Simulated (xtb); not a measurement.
xtb input (GFN2-xTB):

```bash
xtb mol.xyz --gfn 2 --ohess tight --chrg -1 --uhf 0
```
mol.xyz:
```
15

C     -2.37630100    -0.22087765     0.69225231
C     -1.36867199     0.92382080     0.40430188
N     -0.00274184     0.62742209     0.63792776
C      0.76643130     1.78007860     0.66024991
Ge     0.74740583    -0.85454179    -0.55196790
H     -2.14443497    -1.06090603     0.07830177
H     -3.39062310     0.02577282     0.51328017
H     -2.20926305    -0.58843915     1.69161927
H     -1.57324036     1.24719375    -0.66207381
H     -1.71234047     1.77971554     1.03310055
H      1.78013391     1.50944694     0.95662711
H      0.79708137     2.35553642    -0.26406301
H      0.35494040     2.45186588     1.46053120
H      1.07702435     0.23172347    -1.76540639
H      2.16876827    -0.68495556     0.08187492
```

Output:

```
           -------------------------------------------------
          |                Calculation Setup                |
           -------------------------------------------------

           -------------------------------------------------
          |                 G F N 2 - x T B                 |
           -------------------------------------------------

        Reference                      10.1021/acs.jctc.8b01176
      * Hamiltonian:
        H0-scaling (s, p, d)           1.850000    2.230000    2.230000
        zeta-weighting                 0.500000
      * Dispersion:
        s8                             2.700000
        a1                             0.520000
        a2                             5.000000
        s9                             5.000000
      * Repulsion:
        kExp                           1.500000    1.000000
        rExp                           1.000000
      * Coulomb:
        alpha                          2.000000
        third order                    shell-resolved
        anisotropic                    true
        a3                             3.000000
        a5                             4.000000
        cn-shift                       1.200000
        cn-exp                         4.000000
        max-rad                        5.000000

          ...................................................
          :                      SETUP                      :
          :.................................................:
          :  # basis functions                  36          :
          :  # atomic orbitals                  35          :
          :  # shells                           21          :
          :  # electrons                        32          :
          :  max. iterations                   250          :
          :  Hamiltonian                  GFN2-xTB          :
          :  restarted?                      false          :
          :  GBSA solvation                  false          :
          :  PC potential                    false          :
          :  electronic temp.          300.0000000     K    :
          :  accuracy                    1.0000000          :
          :  -> integral cutoff          0.2500000E+02      :
          :  -> integral neglect         0.1000000E-07      :
          :  -> SCF convergence          0.1000000E-05 Eh   :
          :  -> wf. convergence          0.1000000E-03 e    :
          :  Broyden damping             0.4000000          :
          :  net charge                         -1          :
          :  unpaired electrons                  0          :
          ...................................................

 iter      E             dE          RMSdq      gap      omega  full diag
   1    -16.5575798 -0.165576E+02  0.437E+00    3.41       0.0  T
   2    -16.6973821 -0.139802E+00  0.679E+00    5.53       1.0  T
   3    -16.7160949 -0.187128E-01  0.583E+00    5.48       1.0  T
   4    -16.7313180 -0.152231E-01  0.234E+00    5.36       1.0  T
   5    -16.7367869 -0.546890E-02  0.311E-01    5.20       1.0  T
   6    -16.7368780 -0.911410E-04  0.604E-02    5.17       1.0  T
[...]
   6 C    6 C           1     1.5211816     1.5211816     1.5211816
   6 C    7 N           2     1.4299485     1.4325953     1.4273017

           -------------------------------------------------
          |               Frequency Printout                |
           -------------------------------------------------
 projected vibrational frequencies (cm⁻¹)
eigval :       -0.00    -0.00    -0.00     0.00     0.00     0.00
eigval :       79.44    97.30   177.67   184.66   228.15   270.76
eigval :      304.72   382.61   462.72   498.46   612.60   656.07
eigval :      836.17   907.60  1026.86  1066.54  1077.65  1104.04
eigval :     1148.83  1174.90  1208.34  1249.34  1269.89  1360.44
eigval :     1389.61  1418.08  1487.79  1488.02  1501.49  1513.75
eigval :     1522.28  2649.93  2718.37  2730.74  2788.84  2972.96
eigval :     3016.91  3020.31  3029.39
 reduced masses (amu)
   1: 52.56   2: 32.95   3: 44.66   4: 18.92   5: 37.02   6: 14.07   7:  8.89   8:  4.21
Molecule has no symmetry elements
It seems to be the C1 point group
   9: 20.35  10:  9.25  11:  5.89  12:  6.10  13: 19.29  14: 13.30  15:  6.66  16:  7.46
  17:  2.14  18:  2.58  19:  2.08  20:  7.09  21:  2.95  22:  5.27  23:  8.71  24:  4.63
  25:  5.38  26:  8.17  27:  9.86  28:  3.66  29:  2.76  30:  3.61  31:  3.53  32:  2.69
  33:  1.57  34:  1.58  35:  1.54  36:  1.67  37:  1.77  38:  1.92  39:  1.78  40:  1.45
  41:  1.44  42:  1.72  43:  1.83  44:  1.68  45:  1.57
 IR intensities (km·mol⁻¹)
   1: 10.80   2: 12.92   3:  7.07   4:  1.60   5:  0.88   6:  1.28   7:  4.31   8: 90.89
   9: 18.34  10: 19.56  11:  8.43  12:  4.58  13: 64.81  14: 80.36  15: 60.98  16:121.93
  17: 29.02  18:335.75  19:  1.12  20: 78.63  21:******  22:111.58  23: 27.94  24: 20.43
  25:114.78  26:320.11  27:412.70  28:******  29:******  30: 45.80  31: 15.92  32: 87.66
  33:  0.16  34:  2.90  35:  0.92  36: 14.63  37: 49.34  38:181.53  39:177.51  40:252.14
  41:230.97  42:114.46  43: 51.62  44: 48.39  45: 42.80
 Raman intensities (Ä⁴*amu⁻¹)
   1:  0.00   2:  0.00   3:  0.00   4:  0.00   5:  0.00   6:  0.00   7:  0.00   8:  0.00
   9:  0.00  10:  0.00  11:  0.00  12:  0.00  13:  0.00  14:  0.00  15:  0.00  16:  0.00
  17:  0.00  18:  0.00  19:  0.00  20:  0.00  21:  0.00  22:  0.00  23:  0.00  24:  0.00
  25:  0.00  26:  0.00  27:  0.00  28:  0.00  29:  0.00  30:  0.00  31:  0.00  32:  0.00
  33:  0.00  34:  0.00  35:  0.00  36:  0.00  37:  0.00  38:  0.00  39:  0.00  40:  0.00
  41:  0.00  42:  0.00  43:  0.00  44:  0.00  45:  0.00
 output can be read by thermo (or use thermo option).
 writing <g98.out> molden fake output.
 recommended (thermochemical) frequency scaling factor: 1.0
           -------------------------------------------------
          |             Thermodynamic Functions             |
           -------------------------------------------------

c1  symmetry found (for desy threshold:  0.10E+00) used in thermo

          ...................................................
          :                      SETUP                      :
          :.................................................:
          :  # frequencies                          39      :
          :  # imaginary freq.                       0      :
          :  linear?                             false      :
          :  only rotor calc.                    false      :
          :  symmetry                               c1      :
          :  rotational number                       1      :
          :  scaling factor                  1.0000000      :
          :  rotor cutoff                   50.0000000 cm⁻¹ :
          :  imag. cutoff                  -20.0000000 cm⁻¹ :
          :.................................................:

    mode    ω/cm⁻¹     T·S(HO)/kcal·mol⁻¹    T·S(FR)/kcal·mol⁻¹   T·S(vib)
   ------------------------------------------------------------------------
       1     79.44    -1.16414 ( 86.44%)    -0.91910 ( 13.56%)    -1.13091
       2     97.30    -1.04581 ( 93.48%)    -0.85908 (  6.52%)    -1.03364
       3    177.67    -0.70148 ( 99.38%)    -0.68082 (  0.62%)    -0.70135
       4    184.66    -0.68000 ( 99.47%)    -0.66938 (  0.53%)    -0.67995
       5    228.15    -0.56454 ( 99.77%)    -0.60676 (  0.23%)    -0.56463
       6    270.76    -0.47446 ( 99.88%)    -0.55605 (  0.12%)    -0.47455
   ------------------------------------------------------------------------

   temp. (K)  partition function   enthalpy   heat capacity  entropy
                                   cal/mol     cal/K/mol   cal/K/mol   J/K/mol
 298.15  VIB   114.                 3476.709     22.665     20.927
         ROT  0.226E+06              888.752      2.981     27.477
         INT  0.258E+08             4365.461     25.646     48.404
         TR   0.148E+28             1481.254      4.968     40.544
         TOT                        5846.7149    30.6141    88.9480   372.1584

       T/K    H(0)-H(T)+PV         H(T)/Eh          T*S/Eh         G(T)/Eh
   ------------------------------------------------------------------------
    298.15    0.931733E-02    0.124671E+00    0.422621E-01    0.824085E-01
Note: The following floating-point exceptions are signalling: IEEE_UNDERFLOW_FLAG IEEE_DENORMAL
normal termination of xtb
   ------------------------------------------------------------------------

         :::::::::::::::::::::::::::::::::::::::::::::::::::::
         ::                  THERMODYNAMIC                  ::
         :::::::::::::::::::::::::::::::::::::::::::::::::::::
         :: total free energy         -16.481320899557 Eh   ::
         ::.................................................::
         :: total energy              -16.563729417140 Eh   ::
         :: zero point energy           0.115353242006 Eh   ::
         :: G(RRHO) w/o ZPVE           -0.032944724422 Eh   ::
         :: G(RRHO) contrib.            0.082408517583 Eh   ::
         :::::::::::::::::::::::::::::::::::::::::::::::::::::

optimized geometry written to: xtbopt.xyz

           -------------------------------------------------
          | TOTAL ENERGY              -16.563729417140 Eh   |
          | TOTAL ENTHALPY            -16.439058841840 Eh   |
          | TOTAL FREE ENERGY         -16.481320899557 Eh   |
          | GRADIENT NORM               0.000266806008 Eh/α |
          | HOMO-LUMO GAP               4.902280559985 eV   |
           -------------------------------------------------

------------------------------------------------------------------------
------------------------------------------------------------------------
 total:
 SCF:
 ANC optimizer:
 analytical hessian:
```

It need not be the lowest isomer of its formula. Whether it binds its extra electron was not tested at this geometry.
